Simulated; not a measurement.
Bk6+, configuration [Rn] 5f5.

Method: non-relativistic Kohn-Sham, LDA (Slater exchange, Perdew-Wang correlation), spin-unpolarised, spherical densities, point nucleus; relativity is left out, which matters for an element this heavy; computed with a radial shooting solver on a logarithmic mesh with Libxc functionals.

Energy parts (eV):
| part | energy |
|---|---|
| total | -791441.11 |
| kinetic | 791238.45 |
| electron-nucleus | -1870269.06 |
| Hartree | 300124.60 |
| exchange-correlation | -12535.10 |

Orbitals (lengths in bohr, moments of r in powers of bohr; <r^-3> diverges for s and p1/2; r(90%) holds 90 % of the orbital's charge):
| orbital | occ. | eigenvalue (eV) | <r^2> | <r> | r(90%) | <r^-3> |
|---|---|---|---|---|---|---|
| 1s | 2 | -112156.9 | 0.0003246 | 0.01559 | 0.0277 | - |
| 2s | 2 | -19737.61 | 0.004964 | 0.06511 | 0.0996 | - |
| 2p | 6 | -19138.12 | 0.003638 | 0.05486 | 0.0884 | 33180 |
| 3s | 2 | -5125.922 | 0.02967 | 0.1615 | 0.235 | - |
| 3p | 6 | -4828.319 | 0.02698 | 0.1529 | 0.227 | 7599 |
| 3d | 10 | -4270.468 | 0.02030 | 0.1321 | 0.203 | 1391 |
| 4s | 2 | -1391.399 | 0.1310 | 0.3414 | 0.485 | - |
| 4p | 6 | -1251.357 | 0.1306 | 0.3398 | 0.488 | 2014 |
| 4d | 10 | -989.0317 | 0.1278 | 0.3338 | 0.491 | 341.4 |
| 4f | 14 | -623.3173 | 0.1162 | 0.3165 | 0.485 | 90.70 |
| 5s | 2 | -369.6403 | 0.5308 | 0.6898 | 0.969 | - |
| 5p | 6 | -313.0846 | 0.5714 | 0.7142 | 1.01 | 515.4 |
| 5d | 10 | -212.6779 | 0.6840 | 0.7776 | 1.12 | 75.03 |
| 5f | 5 | -93.1692 | 1.122 | 0.9819 | 1.49 | 12.70 |
| 6s | 2 | -109.2688 | 2.302 | 1.441 | 2.02 | - |
| 6p | 6 | -91.0955 | 2.698 | 1.558 | 2.19 | 105.5 |

The highest occupied level is 6p at -91.096 eV. The density falls to 0.001 e/bohr^3 at r = 3.10 bohr. The electron density at the nucleus is 6.592e+05 e/bohr^3. For comparison, the ionisation energy in NIST's Atomic Spectra Database is 90 eV (theoretical). In exact Kohn-Sham theory the highest level is minus the ionisation energy, but local and semilocal functionals leave it too shallow, through self-interaction and a potential that decays too fast; potentials with the right tail come closer.

Beside tabulated values, note that spin-unpolarised runs miss the spin-polarisation part of the exchange energy of open shells.

Timing: the run behind this needed 0.15 s (wall time) on one thread (processor not recorded).
